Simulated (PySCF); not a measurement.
C₃H₈OSi, SMILES OC1([SiH3])CC1. Atoms are numbered in the order given.

```xyz
13

O      0.0283     1.6645     0.0800
C     -0.2007     0.2710     0.0428
Si     1.3499    -0.7465    -0.2927
C     -1.2254    -0.1989     1.0420
C     -1.5724    -0.1855    -0.4214
H      0.1930     1.9590    -0.8264
H      1.0029    -2.1970    -0.3752
H      1.9474    -0.3146    -1.5931
H      2.3603    -0.5379     0.7831
H     -1.0784    -1.1576     1.5480
H     -1.6517     0.5910     1.6661
H     -1.6671    -1.1356    -0.9558
H     -2.2404     0.6076    -0.7691
```

The structure is a stationary point at B3LYP-D3(BJ)/def2-SVP. The structure was generated by enumeration, and PubChem lists no compound with its InChIKey, so it may never have been made. The values are those of a single conformer.

Method: PySCF with PBE/def2-TZVP.

ESP charges are fitted to the potential on shells at 1.4 to 2.0 van der Waals radii. Atomic charges (e):

```csv
atom,Löwdin,ESP fit,Mulliken,meta-Löwdin
O1,0.04,-0.54,-0.40,-0.51
C2,-0.49,0.33,0.10,0.00
Si3,0.27,-0.03,0.10,0.41
C4,-0.22,-0.25,-0.21,-0.24
C5,-0.23,-0.48,-0.27,-0.26
H6,0.18,0.38,0.30,0.34
H7,-0.03,0.00,-0.03,-0.08
H8,-0.03,-0.03,-0.04,-0.09
H9,-0.03,-0.01,-0.02,-0.08
H10,0.13,0.13,0.12,0.12
H11,0.14,0.16,0.11,0.14
H12,0.13,0.18,0.11,0.12
H13,0.14,0.18,0.12,0.13
```

Computed Mayer and Wiberg (Löwdin basis) orders of the bonds:
```
bond    Mayer  Wiberg
------  -----  ------
O1–C2    1.06    1.54
C2–Si3   1.02    1.09
C2–C4    0.90    1.21
C2–C5    0.91    1.20
C4–C5    1.03    1.29
O1–H6    0.89    1.01
Si3–H7   0.93    0.94
Si3–H8   0.94    0.95
Si3–H9   0.95    0.95
C4–H10   0.95    0.87
C4–H11   0.94    0.86
C5–H12   0.94    0.87
C5–H13   0.94    0.86
```
